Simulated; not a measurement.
Reactions of C$_{2}$H$_{6}$Mg (`C[CH2][MgH]`).

Computed with an electronic-structure code on PBE0-D4/def2-TZVP structures; ΔE is electronic, products minus reactants. CBS: MP2 limit from def2 TZ/QZ plus the TZ coupled-cluster correction, frozen cores. This one scheme is used for every species, atoms too. DFT in def2-TZVPP. B3LYP here is the variant with VWN-RPA as its local correlation; programs differ in this. No spin–orbit coupling; open shells (•) take unrestricted orbitals. Spin–orbit coupling would lower the free atoms: a little for C. Bonds to Ga, Mg are less sure, by a few kJ/mol each and by 10 to 20 or more in all where they break to atoms, as the def2 sets lack core-valence functions. Scalar relativity is left out up to krypton. One conformer a species, not always the lowest.

| reaction | CCSD(T)/CBS(def2) (eV) |
| --- | --- |
| `C[CH2][MgH]` + `[OH][Ga]([F])[Cl]` → `CC[O][Ga]([F])[Cl]` + `[MgH2]` | ? |
| `C[CH2][MgH]` → `[MgH2]` + ethylene | 1.18 |
| `C[CH2][MgH]` + H₂ → `[MgH2]` + ethane | -0.53 |
| `C[CH2][MgH]` + `SC[SiH2]S` → `[MgH][SH]` + `CC[SiH2]CS` | ? |
| `C[CH2][MgH]` → 2 C• + 6 H• + Mg (atom) | 30.27 |
| `C[CH2][MgH]` + `[SiH3]OBS` → `CSBO[SiH3]` + `[CH3][MgH]` | -0.18 |

**Question.** Fill in the missing values. (Best estimate.)

**Answer.** The calculation gave: `C[CH2][MgH]` + `[OH][Ga]([F])[Cl]` → `CC[O][Ga]([F])[Cl]` + `[MgH2]`: +0.54 eV; `C[CH2][MgH]` + `SC[SiH2]S` → `[MgH][SH]` + `CC[SiH2]CS`: -1.03 eV.

Largest T1 diagnostic: 0.014, for `[OH][Ga]([F])[Cl]`.

Wall-clock times of runs on species here (2 to 15 atoms): PBE0-D4/def2-TZVPP single point (13 runs), 0.05 to 4.7 s each on 2 to 4 threads, plus one NVIDIA H100 GPU for 2 of the runs; PBE0-D4/def2-TZVP vibrational analysis (12 runs), 0.15 s to 3 min each on 2 to 4 threads, plus one NVIDIA H100 GPU for one of the runs. They ran on various AMD EPYC and Arm Neoverse processors (where recorded). Some hosts and some GPUs were shared with other jobs. The program was a development build.
